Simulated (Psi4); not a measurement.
Input for Psi4 (formyl radical, HCO, with its C–O bond stretched to 2.2 times the starting length):
```
memory 2 GB

molecule mol {
0 2
C    -0.480854    0.337057    0.028066
O     1.780106   -0.934077   -0.082659
H    -1.489715   -0.096492    0.009715
}

set {
  basis def2-svp
  reference uhf
  stability_analysis check
  scf_type pk
}

energy('scf')
print_variables()
```

Q: Give the <S^2> at the level HF/def2-SVP (Psi4).

A: 2.122. This is far above the value of a pure doublet: with the C–O bond stretched, the UHF state is strongly spin-contaminated.

Q: Give the dipole moment at the level HF/def2-SVP.

A: 1.58 D

Q: Estimate the total energy that HF/def2-SVP returns for this input.

A: -112.9226 Eh

Q: Give the nuclear repulsion energy of this geometry, which doesn't depend on the method or basis.

A: 13.9287 Eh

The total energy, dipole moment and <S^2> belong to the state on which the SCF converged, which isn't shown to be the lowest.
